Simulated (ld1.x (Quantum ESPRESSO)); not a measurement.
## Varying the TM potential for neptunium (Np)

Base potential:

neptunium (Np), norm-conserving Troullier–Martins (Kleinman–Bylander form), made with ld1.x (Quantum ESPRESSO) 7.5 (PBE, scalar-relativistic). Core [Rn], reference 5f4 6d1 7s2 7p0. Waves: 7s (bound): rc 3.10 bohr; 6d (bound): rc 3.15 bohr; 5f (bound): rc 1.10 bohr; 7p (bound, empty): rc 4.00 bohr. Local part: the p channel. Core correction: none.

Cutoffs, loose and tight: the cutoffs (Ry, on a coarse ladder) from which the occupation-weighted sum of valence levels, in a spherical-Bessel basis at the reference potential, stays within 10 and 1 mRy of its value at 400 Ry. They do not see the model core or the augmentation charge, which bear on the density cutoff. Test errors are all-electron minus pseudo excitation energies from the reference, over the configurations 5f4 6d1 7s1 7p0; 5f4 6d1 7s0 7p0; 5f4 6d0 7s0 7p0; 5f3 6d0 7s0 7p0; 5f5 6d0 7s2 7p0; 5f4 6d2 7s0 7p0; 5f5 6d1 7s0 7p0. A dash means not determined; rows that change the core or the reference have their own tests. The largest error is taken over the tests solved by every variant that gives reliable tests at all: 5f3 6d0 7s0 7p0; 5f4 6d0 7s0 7p0; 5f4 6d1 7s0 7p0; 5f4 6d1 7s1 7p0; 5f5 6d1 7s0 7p0.

```tsv
change	outcome	cutoff, loose	cutoff, tight	bound ghosts	largest test error (meV)
base	generated	160 Ry	180 Ry	none	-906
wave 6d (bound): rc 3.15 bohr becomes 6d (bound): rc 4.26 bohr	generated	160 Ry	180 Ry	none	-812
local potential the s channel	failed: run_pseudo: Errors in PS-KS equation	–	–	–	–
wave 7p (bound): rc 4.00 bohr becomes 7p (bound): rc 5.74 bohr	generated	160 Ry	180 Ry	none	-893
reference 5f4 6d1 7s1 7p0	generated	160 Ry	180 Ry	none	-745
wave 5f (bound): rc 1.10 bohr becomes 5f (bound): rc 1.20 bohr	generated	140 Ry	160 Ry	none	-906
core [Xe] 4f14 5d10, valence charge 15; reference 5f4 6s2 6p6 6d1 7s1 7p1; waves now 6s (bound): rc 1.35 bohr; 6p (bound): rc 2.50 bohr; 5f (bound): rc 1.00 bohr; 6d (bound): rc 2.95 bohr; local potential the d channel; core correction Bessel-smoothed model core inside 0.75 bohr	failed: run_pseudo: Errors in PS-KS equation	–	–	–	–
functional LDA (PZ)	generated	160 Ry	180 Ry	none	-960
```

Timing: 8 timed runs behind this (2 unconverged or failed) lasted 0.45 to 2.8 s of wall time each (median 2 s), on one thread (processor not recorded).
